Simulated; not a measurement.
The numbers below are computed, except where a source is named.
Th84+, 6 electrons, occupied as [He] 2s2 2p2.

Level of theory: Dirac Kohn-Sham, PBE, spin-unpolarised, spherical densities, finite nucleus; open shells fill j = l - 1/2 first; Fermi nuclear charge, rms radius 5.7848 fm (a radial shooting solver on a logarithmic mesh with Libxc functionals).

Energy parts (eV):
part                      energy
total                 -370728.38
kinetic                496885.28
electron-nucleus      -877444.46
Hartree                 13180.46
exchange-correlation    -3349.66

Orbitals (lengths in bohr, moments of r in powers of bohr):
orbital,occ.,eigenvalue (eV),<1/r>
1s1/2,2,-120246.7,118.0
2s1/2,2,-29700.51,30.66
2p1/2,2,-29292.43,30.54
2p3/2,0,-25593.52,22.98

The highest occupied level is 2p1/2 at -29292 eV. The electron density at the nucleus is 5.028e+06 e/bohr^3.

Time and hardware: the run behind this took 0.03 s of wall time on one thread (processor not recorded).
